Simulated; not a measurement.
Input (PBE0/def2-TZVP):

Input:
```yaml
crystal:
  periodic: [false, false, false]
  atoms:
    - {symbol: C, position_ang: [-1.47973244, 0.22493422, 0.26101018]}
    - {symbol: C, position_ang: [-0.56098924, -1.01898800, 0.19789794]}
    - {symbol: C, position_ang: [0.66397560, -0.08284509, 0.24969577]}
    - {symbol: C, position_ang: [-0.28337810, 1.10566747, -0.16997662]}
    - {symbol: N, position_ang: [1.76012781, -0.36693443, -0.60188157]}
    - {symbol: H, position_ang: [-1.79594478, 0.44810131, 1.28030313]}
    - {symbol: H, position_ang: [-2.35483935, 0.23384940, -0.38659747]}
    - {symbol: H, position_ang: [-0.60627575, -1.51340643, -0.77285418]}
    - {symbol: H, position_ang: [-0.65838634, -1.76518574, 0.98554303]}
    - {symbol: H, position_ang: [0.99352857, 0.08912077, 1.28489338]}
    - {symbol: H, position_ang: [-0.12850974, 2.06102873, 0.32922673]}
    - {symbol: H, position_ang: [-0.25073914, 1.24936067, -1.24984252]}
    - {symbol: H, position_ang: [2.44101704, 0.39306058, -0.48926457]}
basis:
  gaussian:
    orbitals: def2-TZVP
hamiltonian:
  xc: {name: PBE0}
magnetization: {spin_polarized: true, initial_magnetization: 1}
```

Output:

```
Functional definition: PBE0
integrals: 0.11 GiB planned
1227 factors; their error is unknown
mean field: 1.37 GiB planned
mean field evaluation 1: about -5751.9011 eV, gradient 4.5e1 eV
mean field evaluation 2: about -5746.1734 eV, gradient 5.6e1 eV
mean field evaluation 4: about -5761.2236 eV, gradient 2.9e0 eV
mean field evaluation 8: about -5761.2623 eV, gradient 1.1e-1 eV
mean field evaluation 16: about -5761.2334 eV, gradient 8.2e-3 eV
mean field -5761.23340534 eV, -211.7214225422 hartree, gradient 3.5e-5 eV, S^2 0.754943; 0 other end points of the search recorded, 0 dependent functions left out
reference -5761.23343571 eV, -211.7214236579 hartree; 20, 19 occupied and 183, 184 virtual orbitals, 1227 factors
Total energy: -5761.23343571 eV, -211.7214236579 hartree
```

It need not be the lowest isomer of its formula.
